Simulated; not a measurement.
Reactions of AsBFH$_{3}$ (`FB[AsH2]`).

Calculated with an electronic-structure code (gas phase, PBE0-D4/def2-TZVP geometries, no zero-point term in ΔE). CCSD(T)/CBS is the MP2 limit (def2-TZVPP, def2-QZVPP) plus CCSD(T) − MP2 in def2-TZVPP, frozen cores. This one scheme is used for every species. Functionals use def2-TZVPP. For As, Ge, Se outer-core shells are correlated without core-valence functions, which leaves a few kJ/mol of doubt a bond. Scalar relativity is left out up to krypton. Each species was taken in one conformer, which may not be the lowest.

```tsv
reaction	CCSD(T)/CBS(def2) (kJ/mol)
`FB[AsH2]` + `OCS` → `FBOCS` + arsine	?
`FB[AsH2]` + `C[NH][GeH3]` → `C[N]([GeH3])BF` + arsine	-135
`FB[AsH2]` + `C[SeH]` → `C[Se]BF` + arsine	?
`FB[AsH2]` + `C[SiH3]` → `[SiH3][AsH2]` + `CBF`	-32
`FB[AsH2]` + `C=C(N)O` → `C=C(N)BF` + `O[AsH2]`	-28
`FB[AsH2]` + `N[SiH3]` → `[SiH3]N[AsH2]` + `BF`	44
`FB[AsH2]` + `CC(=O)O[SiH3]` → `CC(=O)OBF` + `[SiH3][AsH2]`	-51
`FB[AsH2]` + H₂S → `FBS` + arsine	-67
```

Fill in the missing values. (Estimate.)

Computed: `FB[AsH2]` + `OCS` → `FBOCS` + arsine: -143.2 kJ/mol; `FB[AsH2]` + `C[SeH]` → `C[Se]BF` + arsine: -64.8 kJ/mol.

Largest T1 diagnostic: 0.015, for `CC(=O)OBF`.

Wall-clock times of runs on species here (3 to 12 atoms): PBE0-D4/def2-TZVPP single point (21 runs), 0.25 to 6 s each; PBE0-D4/def2-TZVP vibrational analysis (21 runs), 2.1 s to 5.4 min each. They ran on 2 to 4 threads of various AMD EPYC, Arm Neoverse and Intel Xeon processors (where recorded). Some hosts were shared, and the program was a development build.
